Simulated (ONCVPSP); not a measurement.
Ac ONCV: all-electron and pseudo phase curves

* Element: Ac
* Generator: ONCVPSP 4.0.1
* Type: optimised norm-conserving Vanderbilt (ONCV)
* Functional: LDA (Perdew-Zunger)
* Relativity: non-relativistic
* Frozen core: [Xe] 4f14 5d10
* Valence charge: 11
* Reference configuration: 6s2 6p6 6d1 7s2
* Partial waves: 6s+7s: rc 2.75 bohr, ncon 4, nbas 7, qcut 4.8 1/bohr, 2 projectors; 6p: rc 2.85 bohr, ncon 4, nbas 7, qcut 4 1/bohr, 2 projectors, debl 1 Ha; 6d: rc 2.55 bohr, ncon 3, nbas 8, qcut 4.2 1/bohr, local; f scattering state at 0.47 Ha: rc 2.55 bohr, ncon 3, nbas 8, qcut 4 1/bohr, 2 projectors, debl 1.6 Ha
* Local potential: the d channel
* Core correction: polynomial model core, fcfact 0.55

In the f channel the program set the typed energies aside and used -0.208, 1.392 Ha.

The phase is arctan(r·R′/R) of the radial function R(r), unwrapped; energies in Ha, scanned from -3 to 5 Ha. A pole is an energy at which the radial function vanishes at the test radius. The pseudo phase is shifted by a multiple of π to meet the all-electron one at the reference energy, and phase errors are pseudo minus all-electron; the curves can meet again beyond the range given. Levels narrower than the energy grid can be missing from the lists of poles.

Problem. For each channel, where are the poles, and over which energies does the pseudopotential scatter like the atom?

Solution.

| channel | radius (bohr) | reference energy (Ha) | poles, all-electron | poles, pseudo | unbroken range about the reference energy with phases within 0.05 rad | phase error 1 Ha above the reference energy (rad) |
| --- | --- | --- | --- | --- | --- | --- |
| s | 2.80 | -0.13 | -1.00, 2.61 | -1.00, 2.51 | below 3.5 | -0.004 |
| p | 2.90 | -0.74 | -0.48, 2.84 | -0.48, 2.67 | below 3.3 | +0.000 |
| d | 2.59 | -0.14 | 0.98 | 0.91, 4.56 | below 1.5 | -0.014 |
| f | 2.59 | -0.21 | -0.06, 2.86 | -0.06, 3.06 | below 3.5 | +0.013 |

Phases in the p channel:

```csv
E (Ha),all-electron,pseudo
-2.98,1.382,1.382
-2.54,1.355,1.355
-2.10,1.313,1.313
-1.66,1.228,1.228
-1.22,0.919,0.918
-0.78,-1.218,-1.218
-0.34,-1.647,-1.647
0.10,-1.835,-1.835
0.54,-2.234,-2.235
0.98,-3.800,-3.809
1.42,-4.416,-4.423
1.86,-4.574,-4.582
2.30,-4.651,-4.662
2.74,-4.702,-4.721
3.18,-4.746,-4.787
3.62,-4.794,-4.921
4.06,-4.864,-6.397
4.50,-5.027,-7.658
4.94,-5.989,-7.778
```

Time and hardware: the ONCVPSP run behind this needed 5.4 s on one thread (processor not recorded).
